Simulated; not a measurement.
PBE against PBE0 for Cl2H2O2Si2 (SMILES Cl[Si]1(Cl)O[SiH2]O1), multiplicity 1. Each level is taken at its own relaxed geometries (where no basis is named, def2-TZVP; DFT functionals carry a dispersion term only where D3 is named).

The structure compared is the lowest at PBE0 among those that both levels reach and that pass the checks made (modes over 15 cm⁻¹, clear bonding, no singlet with degenerate open orbitals and, where defined, T1 under 0.022 for singlets or 0.03 for open shells and <S²> within 0.1 of the pure value). Its geometry at PBE0:

```xyz
8

Cl     2.2694     1.5164    -0.5921
Si     1.0843     0.0032     0.0187
Cl     2.2532    -1.5054     0.6709
O     -0.0541    -0.4552    -1.0913
Si    -1.2699    -0.0032    -0.0220
O     -0.0942     0.4564     1.0882
H     -2.0985    -1.1368     0.4369
H     -2.0901     1.1247    -0.5092
```
Charge 0, spin multiplicity 1.

```json
[
 {"quantity": "mean Cl–Si bond (Å)", "PBE": "2.034", "PBE0": "2.017", "PBE − PBE0": "+0.017"},
 {"quantity": "mean O–Si bond (Å)", "PBE": "1.688", "PBE0": "1.668", "PBE − PBE0": "+0.020"},
 {"quantity": "mean Si–H bond (Å)", "PBE": "1.488", "PBE0": "1.477", "PBE − PBE0": "+0.010"},
 {"quantity": "highest mode (cm⁻¹)", "PBE": "2211", "PBE0": "2279", "PBE − PBE0": "-67"},
 {"quantity": "harmonic zero-point energy (kcal/mol)", "PBE": "18.99", "PBE0": "19.82", "PBE − PBE0": "-0.83"}
]
```

The ab initio and DFT runs are restricted. Only some starts were tried; other isomers or loose complexes may lie lower. Modes are matched by rank, not by symmetry. 

PBE0 is itself an approximate functional, so these are differences between two approximations. Differences are taken before rounding.
Bonds are judged by distance (1.2 times the sum of covalent radii, 1.32 for bridging hydrogen, 1.5 where pieces are held stiffly; atoms across a flat four-ring of two O, N, S or halogen bridges, and doubly bridged s-block atoms, are not joined).
